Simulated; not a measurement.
Values are calculated unless marked as measured or tabulated.
Ionisation ladder of nickel, from Ni to Ni9+. Each ion is in the ground configuration listed by NIST, and IE = E(next ion) - E(this ion). Level of theory: non-relativistic Kohn-Sham, TPSS, spin-polarised, spherical densities, point nucleus; open shells are filled with parallel spins first; meta-GGA in the generalised Kohn-Sham scheme (a radial shooting solver on a logarithmic mesh with Libxc functionals).

species  configuration  E (hartree)  IE, Delta-SCF (eV)  IE, NIST (eV)       kind  error (eV)
Ni        [Ar] 3d8 4s2  -1508.28446               6.209          7.640       exp.      -1.431
Ni+           [Ar] 3d9  -1508.05628              19.464         18.169       exp.      +1.296
Ni2+          [Ar] 3d8  -1507.34097              35.934          35.19       exp.      +0.747
Ni3+          [Ar] 3d7  -1506.02041              55.147           54.9  semi-emp.      +0.227
Ni4+          [Ar] 3d6  -1503.99381              76.580           76.1  semi-emp.      +0.520
Ni5+          [Ar] 3d5  -1501.17954              108.08            108  semi-emp.        +0.1
Ni6+          [Ar] 3d4  -1497.20779              134.75            132     theory        +2.7
Ni7+          [Ar] 3d3  -1492.25593              163.14            162     theory        +1.1
Ni8+          [Ar] 3d2  -1486.26059              193.13          193.2  semi-emp.        -0.1
Ni9+          [Ar] 3d1  -1479.16318              224.57          224.7  semi-emp.        -0.1

Reference values: NIST Atomic Spectra Database (exp. = measured, semi-emp. = semi-empirical, theory = theoretical value adopted there). Errors are taken from the NIST values before rounding. The ionisation energy per charge of the ion left behind rises most, in proportion, at Ni+ ([Ar] 3d9), from 6.209 to 9.732 eV. Against the entries that are not theoretical the mean signed error is -1.0 % and the largest -18.7 %. Open shells are spherical and high-spin; term and fine-structure splittings are not resolved.

Run times: 11 timed runs behind this took 0.09 to 3.6 s of wall time each (median 0.13 s), on one thread (processor not recorded).
